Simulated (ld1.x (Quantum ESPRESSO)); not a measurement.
## Th (Z = 90): PAW pseudisation with PBE, scalar-relativistic reference atom.

```json
{
  "Element": "Th",
  "Generator": "ld1.x (Quantum ESPRESSO) 7.5",
  "Type": "PAW",
  "Functional": "PBE",
  "Relativity": "scalar-relativistic",
  "Frozen core": "[Rn]",
  "Valence charge": "4",
  "Reference configuration": "5f0 6d2 7s0.5 7p0 (charge +1.5)",
  "Partial waves": "7s (bound): rcut 2.15, rcutus 2.75 bohr; 7s channel at 1.95 Ry: rcut 2.15, rcutus 2.75 bohr; 7p (bound, empty): rcut 3.80, rcutus 4.60 bohr; 7p channel at 1.15 Ry: rcut 3.80, rcutus 4.60 bohr; 6d (bound): rcut 3.40, rcutus 4.15 bohr; 6d channel at -0.5 Ry: rcut 3.40, rcutus 4.15 bohr; 5f (bound, empty): rcut 2.10, rcutus 2.25 bohr; 5f channel at 3.75 Ry: rcut 2.10, rcutus 2.25 bohr",
  "Local potential": "all-electron potential smoothed inside 4.30 bohr (lloc = -1)",
  "Core correction": "Bessel-smoothed model core inside 1.15 bohr",
  "Augmentation charge": "BG, radius 1.80 bohr"
}
```

All-electron outer shells of the reference configuration (PBE, scalar-relativistic, ld1.x):

| shell | level (eV) | outermost node (bohr) | outermost maximum (bohr) |
| --- | --- | --- | --- |
| 6s | -55.25 | 0.81 | 1.42 |
| 6p | -32.65 | 0.92 | 1.67 |
| 5f | -13.11 | 0.46 | 1.15 |
| 7s | -12.17 | 1.81 | 3.32 |
| 6d | -11.70 | 1.12 | 2.34 |
| 7p | -7.82 | 2.22 | 4.26 |

Does the generator finish with these settings?

No. ld1.x (Quantum ESPRESSO) 7.5 stopped with "run_pseudo: Errors in PS-KS equation": the pseudo-atom solver did not find the valence states with the expected number of nodes, which is the usual sign of a ghost state. Before that it printed "Warning: n=1, l=0 expected 0 nodes, found 1".

The calculation behind this lasted 1.4 s of wall time on one thread (processor not recorded).
